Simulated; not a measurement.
Reactions of `CBCN`.

Gas-phase electronic energies from the program, PBE0-D4/def2-TZVP geometries. CCSD(T)/CBS is the MP2 limit (def2-TZVPP, def2-QZVPP) plus CCSD(T) − MP2 in def2-TZVPP, frozen cores. This one scheme is used for every species. Double bonds are as drawn, so ΔE can hold a change between cis and trans. Functionals use def2-TZVPP. Each species was taken in one conformer, which may not be the lowest. Close contacts that the SMILES don't draw, and that count in the energies: Cl···B 2.39 Å in `CBC(F)Cl`.

| reaction | HF/CBS(def2) (kJ/mol) | r2SCAN-D4 (kJ/mol) | PBE0-D4 (kJ/mol) | CCSD(T)/CBS(def2) (kJ/mol) |
| --- | --- | --- | --- | --- |
| `CBCN` + `[NH2][AlH2]` → `NC[NH][AlH2]` + `BC` | 55 | 64 | 63 | 62 |
| `CBCN` + `F/C=C\CF` → `NCB/C=C/F` + `CCF` | -30 | -30 | -29 | -28 |
| `CBCN` + `BN` → `CBBN` + CH₃NH₂ | 31 | 30 | 28 | 31 |
| `CBCN` + `OBC(F)Cl` → `CBC(F)Cl` + `NCBO` | -1 | -22 | -21 | -18 |
| `CBCN` + `CC#CC` → `CBCC#CC` + CH₃NH₂ | 12 | -6 | -4 | -3 |

Largest T1 diagnostic: 0.013, for `OBC(F)Cl`.

Wall-clock times of runs on species here: PBE0-D4/def2-TZVP vibrational analysis (11 runs), 9 s to 3.2 min each. They ran on 2 threads of Arm Neoverse V1 or Arm Neoverse V2 (where recorded). Some shared hosts; development build.
